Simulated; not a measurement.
Species: the lutetium ion Lu+. Configuration: [Xe] 4f14 6s2 (the NIST ground configuration). Method: Dirac Kohn-Sham, PBEsol, spin-unpolarised, spherical densities, point nucleus; computed with a radial shooting solver on a logarithmic mesh with Libxc functionals.

Unscreened Slater integrals over Kohn-Sham orbitals (hartree). Large and small components are both included.

integral,value
"F0(6s1/2,6s1/2)",0.27668
"F0(6s1/2,4f7/2)",0.36073
"G3(6s1/2,4f7/2)",0.012520
"F0(6s1/2,4f5/2)",0.36115
"G3(6s1/2,4f5/2)",0.012103
"F0(6s1/2,5p3/2)",0.34219
"G1(6s1/2,5p3/2)",0.029906
"F0(4f7/2,4f7/2)",1.2893
"F2(4f7/2,4f7/2)",0.60241
"F4(4f7/2,4f7/2)",0.37601
"F6(4f7/2,4f7/2)",0.26998
"F0(4f7/2,4f5/2)",1.3018
"F2(4f7/2,4f5/2)",0.60897
"F4(4f7/2,4f5/2)",0.38025
"G2(4f7/2,4f5/2)",0.60705
"G4(4f7/2,4f5/2)",0.37911
"G6(4f7/2,4f5/2)",0.27226
"F0(4f7/2,5p3/2)",0.77081
"F2(4f7/2,5p3/2)",0.25120
"G2(4f7/2,5p3/2)",0.12722
"G4(4f7/2,5p3/2)",0.098016
"F0(4f5/2,4f5/2)",1.3146
"F2(4f5/2,4f5/2)",0.61580
"F4(4f5/2,4f5/2)",0.38468
"F0(4f5/2,5p3/2)",0.77367
"F2(4f5/2,5p3/2)",0.24848
"G2(4f5/2,5p3/2)",0.12295
"G4(4f5/2,5p3/2)",0.095252
"F0(5p3/2,5p3/2)",0.63546
"F2(5p3/2,5p3/2)",0.34085

Timing: the calculation behind this took 0.2 s on one thread (processor not recorded).
